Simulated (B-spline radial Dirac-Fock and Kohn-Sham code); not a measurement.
## Core and valence levels of No⁴⁸⁺

System: the No⁴⁸⁺ ion in the configuration [Kr] 4d10 4f8; nuclear rms radius 5.8989 fm (A = 259).

These are calculated numbers from a B-spline atomic structure program; the model is Dirac-Fock energy differences between relaxed states, corrected for Breit and QED terms. No correlation. Energies are counted from the vacuum level.

All terms are in eV, carry their sign (relaxation lowers the binding energy) and add up to the binding energy; ⟨r⟩ is the mean radius of the orbital in the initial state.

| subshell | −ε (Koopmans) | relaxation | Breit | self-energy | vacuum polarisation | binding energy | ⟨r⟩ (bohr) |
| --- | --- | --- | --- | --- | --- | --- | --- |
| K (1s) | 152521.3 | -87.92 | -693.13 | -527.57 | 155.31 | 151368.0 | 0.012 |
| L1 (2s) | 31578.7 | -42.36 | -92.34 | -93.29 | 27.05 | 31377.8 | 0.048 |
| L2 (2p1/2) | 30617.7 | -48.90 | -152.73 | -13.81 | 4.72 | 30406.9 | 0.038 |
| L3 (2p3/2) | 24121.2 | -40.59 | -74.58 | -8.82 | -0.71 | 23996.5 | 0.050 |
| M1 (3s) | 9835.7 | -16.30 | -20.18 | -22.17 | 6.52 | 9783.6 | 0.125 |
| M2 (3p1/2) | 9397.0 | -17.92 | -33.03 | -3.97 | 1.28 | 9343.4 | 0.116 |
| M3 (3p3/2) | 7832.3 | -14.31 | -15.55 | -2.58 | -0.21 | 7799.6 | 0.137 |
| M4 (3d3/2) | 7163.8 | -17.60 | -14.48 | 1.12 | -0.24 | 7132.6 | 0.117 |
| M5 (3d5/2) | 6869.3 | -16.43 | -9.96 | 0.41 | -0.22 | 6843.1 | 0.123 |
| N1 (4s) | 4059.2 | -3.28 | -6.02 | -6.63 | 1.96 | 4045.3 | 0.262 |
| N2 (4p1/2) | 3853.9 | -3.53 | -9.55 | -1.16 | 0.40 | 3840.0 | 0.258 |
| N3 (4p3/2) | 3384.9 | -2.54 | -4.29 | -0.78 | -0.07 | 3377.2 | 0.291 |
| N4 (4d3/2) | 3065.6 | -2.93 | -3.75 | 0.30 | -0.07 | ? | 0.281 |
| N5 (4d5/2) | 2979.5 | -2.61 | -2.48 | 0.10 | -0.06 | 2974.4 | 0.290 |
| N6,7 (4f) | 2576.9 | -3.31 | -0.93 | 0.25 | -0.05 | 2572.9 | 0.269 |

Problem. Which binding energy belongs in the row of N4 (4d3/2)?

Solution. 3059.1 eV, the sum of the terms in that row (to rounding).

For the deepest level, K (1s), the Breit terms make up -0.458 % of the binding energy, QED -0.246 % and orbital relaxation -0.058 %.

Spin-orbit splittings: 2p 6410.5 eV, 3p 1543.7 eV, 3d 289.5 eV, 4p 462.8 eV, 4d 84.70 eV.

Going to the tabulated ground configuration of the next ion removes an electron from N6,7 (4f), computed at 2572.9 eV. NIST lists 2470 ± 120 eV as the ionisation energy of this species (theoretical), -102.90 eV from the computed value, within the stated uncertainty.
